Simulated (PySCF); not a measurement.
def2 core potentials replace the inner electrons of Sn.

B3LYP has the VWN-RPA correlation part, as in Gaussian. 

(CH2=CHSn)4O6 (charge 0, multiplicity 1)

Method: PySCF with B3LYP-D3(BJ)/def2-SVP // PBE0-D3(BJ)/def2-SVP.

```
Property                                                           Value
-------------------------------------------  ---------------------------
HOMO                                                            -7.46 eV
dipole moment                                                     0.57 D
LUMO                                                            -1.66 eV
HOMO–LUMO gap                                                    5.79 eV
S1 excitation (TDA)                                              4.79 eV
S1 oscillator strength                                             0.000
brightest of the four lowest singlets (TDA)                      5.17 eV
total energy                                                -44094.45 eV
cost                                         very roughly 2.1 core-hours
```

Bond lengths (Å): Sn1–O5 1.984, Sn1–O6 1.984, Sn1–O7 1.988, Sn1–C11 2.107, Sn2–O5 1.983, Sn2–O9 1.988, Sn2–O10 1.982, Sn2–C16 2.107, Sn3–O6 1.983, Sn3–O8 1.982, Sn3–O10 1.987, Sn3–C21 2.107, Sn4–O7 1.982, Sn4–O8 1.988, Sn4–O9 1.982, Sn4–C26 2.108, C11–C12 1.335, C11–H13 1.095, C12–H14 1.096, C12–H15 1.097, C16–C17 1.335, C16–H18 1.095, C17–H19 1.096, C17–H20 1.097, C21–C22 1.335, C21–H23 1.095, C22–H24 1.096, C22–H25 1.097, C26–C27 1.335, C26–H28 1.095, C27–H29 1.096, C27–H30 1.097. Angles (°): O5–Sn1–O6 103.9, O5–Sn1–O7 105.3, O5–Sn1–C11 116.4, O6–Sn1–O7 105.2, O6–Sn1–C11 116.2, O7–Sn1–C11 108.8, O5–Sn2–O9 105.3, O5–Sn2–O10 103.9, O5–Sn2–C16 116.3, O9–Sn2–O10 105.2, O9–Sn2–C16 108.6, O10–Sn2–C16 116.5, O6–Sn3–O8 103.9, O6–Sn3–O10 105.4, O6–Sn3–C21 116.3, O8–Sn3–O10 105.1, O8–Sn3–C21 116.4, O10–Sn3–C21 108.7, O7–Sn4–O8 105.3, O7–Sn4–O9 103.8, O7–Sn4–C26 116.6, O8–Sn4–O9 105.2, O8–Sn4–C26 108.5, O9–Sn4–C26 116.4, Sn1–O5–Sn2 118.3, Sn1–O6–Sn3 118.3, Sn1–O7–Sn4 117.9, Sn3–O8–Sn4 118.3, Sn2–O9–Sn4 118.3, Sn2–O10–Sn3 117.9, Sn1–C11–C12 118.8, Sn1–C11–H13 119.6, C12–C11–H13 121.6, C11–C12–H14 122.0, C11–C12–H15 121.3, H14–C12–H15 116.7, Sn2–C16–C17 118.7, Sn2–C16–H18 119.7, C17–C16–H18 121.6, C16–C17–H19 121.9, C16–C17–H20 121.4, H19–C17–H20 116.7, Sn3–C21–C22 118.7, Sn3–C21–H23 119.6, C22–C21–H23 121.6, C21–C22–H24 121.9, C21–C22–H25 121.4, H24–C22–H25 116.7, Sn4–C26–C27 118.6, Sn4–C26–H28 119.8, C27–C26–H28 121.6, C26–C27–H29 121.9, C26–C27–H30 121.4, H29–C27–H30 116.7.
Charge 0, spin multiplicity 1.
